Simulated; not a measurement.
Reactions of BClH6OSi2 (`[SiH3][SiH2]OBCl`).

Isolated molecules relaxed with PBE0-D4/def2-TZVP; ΔE leaves out vibrations. CCSD(T)/CBS is the MP2 limit (def2-TZVPP, def2-QZVPP) plus CCSD(T) − MP2 in def2-TZVPP, frozen cores. This one scheme is used for every species. For Ge outer-core shells are correlated without core-valence functions, which leaves a few kJ/mol of doubt a bond. Scalar relativity is left out up to krypton. Each species was taken in one conformer, which may not be the lowest.

Problem. Order these by ΔE at CCSD(T)/CBS, lowest first. (Estimate.)
A. `[SiH3][SiH2]OBCl` + `C[S][GeH3]` → `[SiH3][SiH2][S][GeH3]` + `COBCl`
B. `[SiH3][SiH2]OBCl` + HCl → `[SiH3][SiH2]Cl` + `OBCl`
C. `[SiH3][SiH2]OBCl` + `BF` → `FB[SiH2][SiH3]` + `OBCl`
D. `[SiH3][SiH2]OBCl` + `[NH2][AlH2]` → `[AlH2][NH][SiH2][SiH3]` + `OBCl`
E. `[SiH3][SiH2]OBCl` + `O[SiH](O)S` → `O[SiH](O)S[SiH3]` + `[SiH3]OBCl`
F. `[SiH3][SiH2]OBCl` + NH₃ → `NBCl` + `O[SiH2][SiH3]`
G. `[SiH3][SiH2]OBCl` + `CNC` → `CN(C)[SiH3]` + `[SiH3]OBCl`

Solution. E (-0.75 eV), G (-0.54 eV), B (-0.16 eV), F (+0.08 eV), D (+0.28 eV), A (+0.55 eV), C (+0.99 eV).

Largest T1 diagnostic: 0.015, for `FB[SiH2][SiH3]`.

Wall-clock times of runs on species here (2 to 13 atoms): PBE0-D4/def2-TZVPP single point (19 runs), 0.2 to 5.5 s each; PBE0-D4/def2-TZVP vibrational analysis (16 runs), 1.5 s to 3.2 min each. They ran on 2 to 4 threads of various AMD EPYC, Arm Neoverse and Intel Xeon processors (where recorded). Some hosts were shared, so the times are rough. The program was a development build.
